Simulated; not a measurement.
Starting geometry of a relaxation: Ti2Cl6, start arrangement: two monomers face to face.

```xyz
8

Ti     0.0000     0.0000    -2.1000
Ti     0.0000     0.0000     2.1000
Cl     2.6200     0.0000    -2.1000
Cl    -1.3100     2.2690    -2.1000
Cl    -1.3100    -2.2690    -2.1000
Cl     1.3100     2.2690     2.1000
Cl    -2.6200     0.0000     2.1000
Cl     1.3100    -2.2690     2.1000
```
Charge 0, spin multiplicity 1.

**Question.** What does the optimisation end at, by PBE0/def2-SVP, restricted?

**Answer.** After 9 energy evaluations the energy has fallen by 7.94 eV and the atoms rearrange to a network that is three-dimensional, 7 bonds (6 Cl with 1 neighbour, 2 Ti with 4 neighbours). Against the start: Newly counted as bonds: Ti1–Ti2 (4.20 → 2.76 Å). The end point (D3d): minimum.

Final geometry:
```xyz
8

Ti     0.0000     0.0000    -1.3803
Ti     0.0000     0.0000     1.3803
Cl     2.1436     0.0000    -1.6583
Cl    -1.0718     1.8564    -1.6583
Cl    -1.0718    -1.8564    -1.6583
Cl     1.0718     1.8564     1.6583
Cl    -2.1436     0.0000     1.6583
Cl     1.0718    -1.8564     1.6583
```

Another start of this set ends 1.06 eV lower at this level (three-dimensional, 8 bonds (4 Cl with 1 neighbour, 2 Cl with 2 neighbours, 2 Ti with 4 neighbours); D2h). The multiplicity was held at 1; other spin states were not compared, and one may lie lower. Bonds are judged by distance (1.2 times the sum of covalent radii, 1.32 for bridging hydrogen, 1.5 where pieces are held stiffly; atoms across a flat four-ring of two O, N, S or halogen bridges, and doubly bridged s-block atoms, are not joined).
